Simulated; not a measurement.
Species: Bk. Configuration: [Rn] 5f9 7s2 (the NIST ground configuration).

All-electron calculation, Dirac Kohn-Sham, PBE, spin-unpolarised, spherical densities, finite nucleus; open shells fill j = l - 1/2 first; Fermi nuclear charge, rms radius 5.82 fm (estimated from 0.836 A^(1/3) + 0.57 fm). Program: a radial shooting solver on a logarithmic mesh with Libxc functionals.

Energy parts (hartree):
| part | energy |
|---|---|
| total | -32199.1962 |
| kinetic | 40599.1948 |
| electron-nucleus | -84194.9189 |
| Hartree | 11925.2863 |
| exchange-correlation | -528.7584 |

Orbitals (lengths in bohr, moments of r in powers of bohr):
1s1/2: occ. 2; eigenvalue (hartree) -4839.820; <r^4> 1.474e-07; small-component weight 1.44e-01
2s1/2: occ. 2; eigenvalue (hartree) -922.5328; <r^4> 0.00001943; small-component weight 3.44e-02
2p1/2: occ. 2; eigenvalue (hartree) -892.4133; <r^4> 0.00001089; small-component weight 3.46e-02
2p3/2: occ. 4; eigenvalue (hartree) -708.8103; <r^4> 0.00002260; small-component weight 2.86e-02
3s1/2: occ. 2; eigenvalue (hartree) -236.7450; <r^4> 0.0006894; small-component weight 1.19e-02
3p1/2: occ. 2; eigenvalue (hartree) -222.7275; <r^4> 0.0005773; small-component weight 1.19e-02
3p3/2: occ. 4; eigenvalue (hartree) -179.8381; <r^4> 0.0009810; small-component weight 1.01e-02
3d3/2: occ. 4; eigenvalue (hartree) -157.5988; <r^4> 0.0006120; small-component weight 9.99e-03
3d5/2: occ. 6; eigenvalue (hartree) -149.1703; <r^4> 0.0007098; small-component weight 9.56e-03
4s1/2: occ. 2; eigenvalue (hartree) -62.10348; <r^4> 0.01362; small-component weight 4.41e-03
4p1/2: occ. 2; eigenvalue (hartree) -55.62608; <r^4> 0.01364; small-component weight 4.31e-03
4p3/2: occ. 4; eigenvalue (hartree) -44.14805; <r^4> 0.02191; small-component weight 3.62e-03
4d3/2: occ. 4; eigenvalue (hartree) -33.84856; <r^4> 0.02227; small-component weight 3.41e-03
4d5/2: occ. 6; eigenvalue (hartree) -31.77798; <r^4> 0.02528; small-component weight 3.25e-03
4f5/2: occ. 6; eigenvalue (hartree) -18.21269; <r^4> 0.02461; small-component weight 2.91e-03
4f7/2: occ. 8; eigenvalue (hartree) -17.64939; <r^4> 0.02615; small-component weight 2.84e-03
5s1/2: occ. 2; eigenvalue (hartree) -14.04795; <r^4> 0.2300; small-component weight 1.49e-03
5p1/2: occ. 2; eigenvalue (hartree) -11.42309; <r^4> 0.2689; small-component weight 1.39e-03
5p3/2: occ. 4; eigenvalue (hartree) -8.53915; <r^4> 0.4374; small-component weight 1.14e-03
5d3/2: occ. 4; eigenvalue (hartree) -4.68349; <r^4> 0.6995; small-component weight 9.30e-04
5d5/2: occ. 6; eigenvalue (hartree) -4.25443; <r^4> 0.8087; small-component weight 8.75e-04
5f5/2: occ. 6; eigenvalue (hartree) -0.14954; <r^4> 10.05; small-component weight 4.25e-04
5f7/2: occ. 3; eigenvalue (hartree) -0.09659; <r^4> 14.25; small-component weight 3.99e-04
6s1/2: occ. 2; eigenvalue (hartree) -1.97724; <r^4> 5.748; small-component weight 3.57e-04
6p1/2: occ. 2; eigenvalue (hartree) -1.21040; <r^4> 9.578; small-component weight 2.82e-04
6p3/2: occ. 4; eigenvalue (hartree) -0.76789; <r^4> 19.64; small-component weight 1.99e-04
6d3/2: occ. 0; eigenvalue (hartree) -0.04292; <r^4> 659.6; small-component weight 5.00e-05
6d5/2: occ. 0; eigenvalue (hartree) -0.02840; <r^4> 1159; small-component weight 3.87e-05
7s1/2: occ. 2; eigenvalue (hartree) -0.14468; <r^4> 531.2; small-component weight 3.46e-05
7p1/2: occ. 0; eigenvalue (hartree) -0.04858; <r^4> 2194; small-component weight 1.63e-05
7p3/2: occ. 0; eigenvalue (hartree) -0.02881; <r^4> 4791; small-component weight 1.10e-05

The highest occupied level is 5f7/2 at -2.628 eV. Summed over all electrons, <r^2> = 92.91 bohr^2, which gives a Langevin (diamagnetic) susceptibility term of -73.6 x 10^-6 cm^3/mol.

The run behind this took 0.26 s of wall time on one thread (processor not recorded).
